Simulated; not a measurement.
A set of 12 reactions (group exchange), with CCSD(T)/CBS values in kJ/mol:

```tsv
reaction	ΔE
`[SiH3][Se]BCl` + CH₃OH → `OCBCl` + `[SiH3][SeH]`	68.2
`[NH2][AlH][SeH]` + `CBO` → `CB(O)[SeH]` + `[NH2][AlH2]`	60.3
`O[Si@@H]1[SiH2][Si@H]1[SiH3]` + `O[SiH3]` → `O[SiH2][SiH3]` + `O[SiH]1[SiH2][SiH2]1`	30.2
`CO[SiH](C)[SiH3]` + `CBF` → `CB(F)[SiH3]` + `CO[SiH2]C`	22.6
`N=C=C[SiH2][GeH3]` + H₂O → `[SiH3][GeH3]` + `N=C=CO`	139.5
`[Br][Sn][Br]` + CH₄ → `[CH3][Sn][Br]` + HBr	179.0
`N[SiH]([AlH2])[SiH3]` + `N#CN` → `N[SiH](N)[SiH3]` + `N#[C][AlH2]`	-187.0
`O[Si]([SiH3])(Cl)Cl` + CH₄ → `C[Si](O)([SiH3])Cl` + HCl	104.8
`NBC(N)S` + SiH₄ → `NBC(N)[SiH3]` + H₂S	-40.1
`C[CH2][InH][NH2]` + `CC(C)CCS` → `C[CH2][InH][CH](C)C` + `NCCS`	100.2
`[F][GeH]([Cl])[I]` + `ClCC1CO1` → `[F][Ge]([Cl])([Cl])[I]` + `CC1CO1`	-128.7
`C[S][Ag]` + `[AgH]` → `[Ag][Ag]` + CH₃SH	-111.3
```

Computed with an electronic-structure code on PBE0-D4/def2-TZVP structures; ΔE is electronic, products minus reactants. CBS: MP2 limit from def2 TZ/QZ plus the TZ coupled-cluster correction, frozen cores. This one scheme is used for every species. Functionals use def2-TZVPP. B3LYP here is the variant with VWN-RPA as its local correlation; programs differ in this. Elements past krypton have def2 core potentials. For Ag, Br, Ge, I, In, Se, Sn outer-core shells are correlated without core-valence functions, which leaves a few kJ/mol of doubt a bond. Scalar relativity is left out up to krypton. One conformer a species, not always the lowest.

Question: Give the mean, mean absolute and largest difference (level minus CCSD(T)/CBS, kJ/mol) for: r2SCAN-D4, B3LYP-D4, ωB97M-V, B2PLYP, PBE, PBE0, B3LYP, HF/def2-TZVPP, MP2/def2-TZVPP, CCSD/def2-TZVPP, HF/def2-QZVPP, MP2/def2-QZVPP, SCS-MP2/def2-QZVPP, MP2/CBS(def2). (An estimate is asked.)

Answer: Computed: 
| level | mean | mean absolute | largest |
| --- | --- | --- | --- |
| r2SCAN-D4 | 3.3 | 6.6 | 23.2 |
| B3LYP-D4 | 1.0 | 6.0 | 17.8 |
| ωB97M-V | -0.4 | 4.6 | 20.1 |
| B2PLYP | 0.1 | 3.5 | -8.2 |
| PBE | 2.7 | 10.5 | 48.4 |
| PBE0 | 1.8 | 7.3 | 38.7 |
| B3LYP | -0.4 | 7.1 | -18.6 |
| HF/def2-TZVPP | -1.8 | 7.2 | -14.6 |
| MP2/def2-TZVPP | 0.8 | 4.1 | 10.6 |
| CCSD/def2-TZVPP | -1.9 | 3.8 | -9.7 |
| HF/def2-QZVPP | -1.7 | 7.0 | -14.2 |
| MP2/def2-QZVPP | 1.4 | 4.8 | 14.3 |
| SCS-MP2/def2-QZVPP | -0.2 | 2.9 | -11.9 |
| MP2/CBS(def2) | 1.7 | 6.1 | 16.8 |

The largest T1 diagnostic in the set is 0.026, for `[AgH]` (customary mark 0.02).

CCSD(T)/CBS is a level of theory with its own doubt, and the functionals carry their triple-zeta basis error, so these figures describe this set and don't rank the functionals.

Wall-clock times of runs on species here (2 to 19 atoms): PBE0-D4/def2-TZVPP single point (47 runs), 0.2 to 7.5 s each on 2 to 4 threads, plus one NVIDIA H100 GPU for 3 of the runs; B97M-V/def2-TZVPP single point (41 runs), 0.55 to 17 s each on 2 to 4 threads, plus one NVIDIA H100 GPU for 2 of the runs; MP2/def2-QZVPP single point (32 runs), 3.3 to 56 s each on 2 to 4 threads, plus one NVIDIA H100 GPU for 4 of the runs; PBE0-D4/def2-TZVP vibrational analysis (39 runs), 0.8 s to 3.6 min each on 2 to 4 threads, plus one NVIDIA H100 GPU for one of the runs. They ran on various AMD EPYC, Arm Neoverse and Intel Xeon processors (where recorded). Some hosts and some GPUs were shared, so the times are rough. The program was a development build.
